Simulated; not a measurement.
Reaction (formal exchange of groups at a Te–C bond): `C[Te]C=N` + `FBS` → `C[Te]BF` + `N=CS`

Calculated with an electronic-structure code (gas phase, PBE0-D4/def2-TZVP geometries, no zero-point term in ΔE). CBS: MP2 limit from def2 TZ/QZ plus the TZ coupled-cluster correction, frozen cores. This one scheme is used for every species. DFT in def2-TZVPP. B3LYP here is the variant with VWN-RPA as its local correlation; programs differ in this. def2 core potentials past Kr. For Te outer-core shells are correlated without core-valence functions, which leaves a few kJ/mol of doubt a bond. Each species was taken in one conformer, which may not be the lowest.

`C[Te]C=N`:

Cartesian coordinates in Å:
```
C -0.295 -1.690 -0.373
Te 1.392 -0.522 0.227
C 0.304 1.273 0.300
N 0.852 2.359 0.622
H 0.054 -2.716 -0.479
H -0.672 -1.336 -1.330
H -1.068 -1.649 0.392
H -0.755 1.147 0.032
H 0.189 3.134 0.608
```

`FBS`:

```xyz
5

F    -1.462    1.009    0.200
B    -0.265    0.471    0.041
S    -0.147   -1.319   -0.002
H     0.690    1.180   -0.068
H     1.184   -1.342   -0.171
```

`C[Te]BF`:

Cartesian coordinates in Å:
```
C 0.554 -0.167 -1.284
Te 0.019 1.464 -0.002
B -0.682 0.222 1.584
F -1.156 0.759 2.694
H 0.301 -1.093 -0.771
H -0.008 -0.086 -2.211
H 1.622 -0.126 -1.482
H -0.649 -0.972 1.473
```

`N=CS`:

```xyz
6

N    -0.641   -0.868    0.000
C    -0.223    0.321   -0.027
S     1.470    0.749    0.054
H    -1.657   -0.896   -0.058
H    -0.851    1.216   -0.103
H     1.902   -0.522    0.134
```

```tsv
level	ΔE (kJ/mol)
r2SCAN-D4	19.4
B3LYP-D4	22.5
ωB97X-V	20.6
B2PLYP	21.5
PBE0	17.2
CCSD(T)/def2-TZVPP	21.8
SCS-MP2/def2-QZVPP	23.3
CCSD/CBS(def2)	23.4
```

(1) What does CCSD(T)/CBS give? (Best estimate.)

Largest T1 diagnostic among the species: 0.014.

Results:

(1) The program gave: +22.6 kJ/mol. The listed levels differ from it by -3.2, -0.1, -2.0, -1.1, -5.4, -0.8, 0.7, 0.8 kJ/mol.

CCSD(T)/CBS has its own doubt, a few kJ/mol and more with outer-core shells, so smaller differences from it don't rank the levels.

Wall times of runs on species here (5 to 9 atoms): PBE0-D4/def2-TZVPP single point (4 runs), 0.65 to 2.7 s each on 2 to 4 threads; wB97X-V/def2-TZVPP single point (4 runs), 1.8 to 8 s each on 2 to 4 threads; PBE0-D4/def2-TZVP relaxation (4 runs), 3.8 to 38 s each on 2 to 4 threads; CCSD(T)/def2-QZVPP single point (2 runs), 8 s to 3.1 min each on 2 threads, plus one NVIDIA H100 GPU for one of the runs. They ran on AMD EPYC 7R13 or Arm Neoverse V2 (where recorded). Some hosts and some GPUs were shared, and the program was a development build.
